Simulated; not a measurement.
Reactions of `C=CS[Si](O)(O)O`.

Isolated molecules relaxed with PBE0-D4/def2-TZVP; ΔE leaves out vibrations. CCSD(T)/CBS adds triple-zeta CCSD(T) − MP2 to the extrapolated MP2 energy (def2 sets, frozen cores). This one scheme is used for every species, atoms too. Functionals use def2-TZVPP. No spin–orbit coupling; open shells (•) take unrestricted orbitals. Spin–orbit coupling would lower the free atoms: a little for C, O, S, Si. Bonds to Se are less sure, by a few kJ/mol each and by 10 to 20 or more in all where they break to atoms, as the def2 sets lack core-valence functions. Scalar relativity is left out up to krypton. Each species was taken in one conformer, which may not be the lowest.

| reaction | B2PLYP (kcal/mol) | CCSD(T)/CBS(def2) (kcal/mol) |
| --- | --- | --- |
| `C=CS[Si](O)(O)O` + `O=CN[SiH3]` → `C=CN([SiH3])C=O` + `O[Si](O)(O)S` | 0.0 | 0.4 |
| `C=CS[Si](O)(O)O` + `OC[SeH]` → `C=C[Se]CO` + `O[Si](O)(O)S` | -3.6 | -3.2 |
| `C=CS[Si](O)(O)O` + `[OH][AlH2]` → `O[Si](O)(O)[O][AlH2]` + `C=CS` | -20.3 | -18.9 |
| `C=CS[Si](O)(O)O` + `C[SiH2]O` → `C[SiH](O)[Si](O)(O)O` + `C=CS` | 18.1 | 18.9 |
| `C=CS[Si](O)(O)O` → 2 C• + 6 H• + 3 O• + S• + Si• | 1259.6 | 1281.3 |
| `C=CS[Si](O)(O)O` + `O[SiH2]F` → `O[Si](O)(O)O[SiH2]F` + `C=CS` | -18.9 | -17.6 |
| `C=CS[Si](O)(O)O` + `O[SiH2]S` → `O[SiH2]S[Si](O)(O)O` + `C=CS` | -3.0 | -3.3 |
| `C=CS[Si](O)(O)O` + `CCS` → `CCS[Si](O)(O)O` + `C=CS` | -1.1 | -0.9 |
| `C=CS[Si](O)(O)O` + dimethylamine → `CN(C)[Si](O)(O)O` + `C=CS` | -1.7 | -1.3 |

Largest T1 diagnostic: 0.015, for `O=CN[SiH3]`.

Wall-clock times of runs on species here (5 to 16 atoms): PBE0-D4/def2-TZVPP single point (19 runs), 0.7 to 20 s each on 2 to 4 threads, plus one NVIDIA H100 GPU for 6 of the runs; PBE0-D4/def2-TZVP vibrational analysis (13 runs), 20 s to 8.1 min each on 2 to 4 threads, plus one NVIDIA H100 GPU for one of the runs. They ran on various AMD EPYC, Arm Neoverse and Intel Xeon processors (where recorded). Some hosts and some GPUs were shared, and the program was a development build.
